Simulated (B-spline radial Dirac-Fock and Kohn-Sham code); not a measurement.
**Magnetic form factor of the 6d shell of Pa**

System: neutral protactinium in the configuration [Rn] 6d3 7s2 (not the ground configuration).

Calculated with an atomic code on a B-spline grid, using configuration-average Dirac-Fock orbitals. ⟨j_K⟩ is the integral of the 6d radial density with the spherical Bessel function j_K(4πsr), s = sin θ/λ.

```
s (Å⁻¹)     ⟨j0⟩     ⟨j2⟩     ⟨j4⟩
      0   1.0000   0.0000   0.0000
   0.05   0.8411   0.0611   0.0018
    0.1   0.5023   0.1701   0.0194
   0.15   0.2032   0.2238   0.0567
    0.2   0.0319   0.2053   0.0935
   0.25  -0.0320   0.1489   0.1132
    0.3  -0.0366   0.0884   0.1127
   0.35  -0.0188   0.0411   0.0978
    0.4   0.0009   0.0113   0.0760
   0.45   0.0146  -0.0035   0.0533
    0.5   0.0209  -0.0078   0.0335
    0.6   0.0180  -0.0018   0.0077
    0.7   0.0081   0.0069  -0.0017
    0.8   0.0005   0.0108  -0.0017
    0.9  -0.0027   0.0102   0.0016
      1  -0.0027   0.0073   0.0047
    1.1  -0.0010   0.0041   0.0063
    1.2   0.0009   0.0015   0.0066
    1.4   0.0031  -0.0008   0.0045
    1.6   0.0031  -0.0005   0.0018
```

Radial moments of the shell: ⟨r²⟩ = 9.442, ⟨r⁴⟩ = 159.0, ⟨r⁶⟩ = 4551 in powers of bohr.
